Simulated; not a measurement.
`BCC[SiH2]Cl` + NH₃ → `BCCN` + `[SiH3]Cl`  (substitution at a C–Si bond)

Gas-phase electronic energies from the program, PBE0-D4/def2-TZVP geometries. CCSD(T)/CBS is the MP2 limit (def2-TZVPP, def2-QZVPP) plus CCSD(T) − MP2 in def2-TZVPP, frozen cores. This one scheme is used for every species. DFT in def2-TZVPP. B3LYP here is the variant with VWN-RPA as its local correlation; programs differ in this. One conformer a species, not always the lowest.

`BCC[SiH2]Cl`:

Z-matrix (Å, degrees):
```
C
C 1 1.530
B 1 1.549 2 118.4
H 1 1.097 2 111.7 3 -131.5
H 1 1.109 2 109.7 3 115.3
Si 2 1.864 1 114.3 3 -170.8
H 2 1.095 1 110.5 3 -48.3
H 2 1.097 1 110.4 3 68.3
H 3 1.199 1 121.3 2 16.3
H 3 1.198 1 119.9 2 -167.2
Cl 6 2.065 2 109.0 1 59.1
H 6 1.485 2 111.4 1 -58.6
H 6 1.484 2 112.2 1 177.9
```

NH₃:

Z-matrix (Å, degrees):
```
N
H 1 1.013
H 1 1.013 2 107.1
H 1 1.013 2 107.1 3 -114.5
```

`BCCN`:

```xyz
12

B    -1.796   -0.551    0.426
C    -0.272   -0.566    0.147
C     0.389    0.727   -0.321
N     1.837    0.716   -0.441
H    -2.393   -1.579    0.579
H    -2.398    0.480    0.551
H     0.012   -1.413   -0.492
H     0.136   -0.850    1.139
H     0.111    1.539    0.359
H    -0.021    1.009   -1.297
H     2.132    0.004   -1.098
H     2.263    0.483    0.448
```

`[SiH3]Cl`:

```xyz
5

Si    0.013    0.121   -0.040
Cl   -0.189   -1.820    0.598
H     1.147    0.739    0.684
H    -1.244    0.847    0.255
H     0.273    0.113   -1.498
```

Is it downhill or uphill in electronic energy at CCSD(T)/CBS, and by how much? (Estimate.)

The calculation gave: Uphill: ΔE = +18.5 kcal/mol.

What do these levels give: PBE-D4, B3LYP-D4, CAM-B3LYP-D4, B2PLYP, PBE, revPBE, r2SCAN, r2SCANh, CAM-B3LYP, LC-ωPBE, HF/def2-TZVPP, MP2/CBS(def2)? (Best estimate.)

The calculation gave: PBE-D4 18.0, B3LYP-D4 17.6, CAM-B3LYP-D4 16.9, B2PLYP 16.9, PBE 16.8, revPBE 16.4, r2SCAN 17.9, r2SCANh 17.8, CAM-B3LYP 15.7, LC-ωPBE 17.1, HF/def2-TZVPP 13.9, MP2/CBS(def2) 20.0 kcal/mol.

Largest T1 diagnostic among the species: 0.010.

In def2-TZVPP, CCSD(T) changes the Hartree–Fock value by +3.7 kcal/mol (the triples alone add +0.5 kcal/mol) and MP2 changes it by +5.1 kcal/mol. At CCSD(T), def2-SVP lies −4.8 kcal/mol from the extrapolated value and def2-TZVPP −0.9 kcal/mol.

Wall-clock times of runs on species here (4 to 13 atoms): PBE-D4/def2-TZVPP single point (4 runs), 1.1 to 3 s each on 2 to 4 threads; CAM-B3LYP-D4/def2-TZVPP single point (4 runs), 0.56 to 22 s each on 2 to 4 threads; LC-wPBE/def2-TZVPP single point (3 runs), 0.75 to 17 s each on 2 to 4 threads; CCSD(T)/def2-QZVPP single point (2 runs), 10 to 24 s each on 2 threads; MP2/def2-QZVPP single point (2 runs), 28 to 30 s each on 2 to 4 threads; CCSD(T)/def2-TZVPP single point (4 runs), 1.6 s to 7.2 min each on 2 to 4 threads. They ran on various AMD EPYC and Arm Neoverse processors (where recorded). Some hosts were shared with other jobs. The program was a development build.
